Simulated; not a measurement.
Lr II, 102 electrons, occupied as [Rn] 5f14 7s2 (the NIST ground configuration). Method: scalar-relativistic Kohn-Sham, LDA (Slater exchange, Perdew-Wang correlation), spin-polarised, spherical densities, point nucleus; hard spherical wall at 12 bohr; computed with a radial shooting solver on a logarithmic mesh with Libxc functionals.

Normalised radial functions P(r) = r R(r), r in bohr:

| r | 6d |
|---|---|
| 0.002007 | 0.0001 |
| 0.002764 | 0.0002 |
| 0.003776 | 0.0004 |
| 0.0052 | 0.0008 |
| 0.007104 | 0.0019 |
| 0.009783 | 0.0041 |
| 0.01337 | 0.0087 |
| 0.01826 | 0.0178 |
| 0.02515 | 0.0350 |
| 0.03435 | 0.0620 |
| 0.04731 | 0.0985 |
| 0.06463 | 0.1281 |
| 0.089 | 0.1187 |
| 0.1216 | 0.0364 |
| 0.1661 | -0.1004 |
| 0.2288 | -0.1804 |
| 0.3125 | -0.0721 |
| 0.4304 | 0.1712 |
| 0.588 | 0.2711 |
| 0.8097 | 0.0613 |
| 1.106 | -0.3012 |
| 1.511 | -0.5780 |
| 2.081 | -0.6575 |
| 2.843 | -0.5599 |
| 3.915 | -0.3640 |
| 5.349 | -0.1718 |
| 7.366 | -0.0499 |
| 10.06 | -0.0077 |

6d (empty): eigenvalue -8.338 eV, 3 radial nodes at r = 0.133, 0.345, 0.856 bohr, <r> = 2.63 bohr, 90 % of the charge inside 4.12 bohr.

Time and hardware: the run behind this took 0.44 s on one thread (processor not recorded).
